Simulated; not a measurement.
Computed with an electronic-structure code on PBE0-D4/def2-TZVP structures; ΔE is electronic, products minus reactants. CBS: MP2 limit from def2 TZ/QZ plus the TZ coupled-cluster correction, frozen cores. Functionals use def2-TZVPP. B3LYP here is the variant with VWN-RPA as its local correlation; programs differ in this. def2 core potentials past Kr. For Sb outer-core shells are correlated without core-valence functions, which leaves a few kJ/mol of doubt a bond. One conformer a species, not always the lowest.

Reaction (redistribution): `C[B](F)[SbH][Cl]` + `O[SiH3]` → `CB(O)F` + `[SiH3][SbH][Cl]`

```tsv
level	ΔE (kcal/mol)
ωB97X-V	-22.1
B3LYP	-23.3
r2SCAN0	-23.9
LC-ωPBE	-23.3
```

Question: What does CCSD(T)/CBS give? (An estimate is asked.)

Answer: The calculation gave: -21.8 kcal/mol. The listed levels differ from it by -0.3, -1.5, -2.1, -1.5 kcal/mol.

Question: What do rigid-rotor, harmonic-oscillator terms from PBE0-D4/def2-TZVP frequencies (298.15 K, 1 bar) make of the CCSD(T)/CBS value? (Estimate.)

Answer: The calculation gave: ΔZPE = +1.2 kcal/mol, ΔH = -21.1 kcal/mol, ΔS = -9 J/(mol·K), ΔG = -20.4 kcal/mol. Modes under 50 cm⁻¹ make the entropy rough.

Largest T1 diagnostic among the species: 0.013.

At CCSD(T), def2-SVP lies −8.0 kcal/mol from the extrapolated value and def2-TZVPP −0.2 kcal/mol. Leaving LDA and LC-ωPBE aside and taking each functional with its dispersion term where it has one, the values, not all of them listed here, spread over 2.4 kcal/mol, from HSE06-D4 to ωB97X-V. LDA lies −1.1 kcal/mol from PBE without D4.

CCSD(T)/CBS has its own doubt, a few kJ/mol and more with outer-core shells, so smaller differences from it don't rank the levels.

Wall times of runs on species here (6 to 9 atoms): LC-wPBE/def2-TZVPP single point (2 runs), 0.95 to 2.1 s each on 4 threads; CCSD(T)/def2-SVP single point (4 runs), 0.4 to 5.5 s each on 2 to 4 threads; PBE0-D4/def2-TZVP relaxation (4 runs), 6 s to 3.2 min each on 2 to 4 threads; PBE0-D4/def2-TZVP vibrational analysis (4 runs), 22 s to 2.2 min each on 2 to 4 threads. The processor was AMD EPYC 9R45 (where recorded). Some hosts were shared, so the times are rough. The program was a development build.
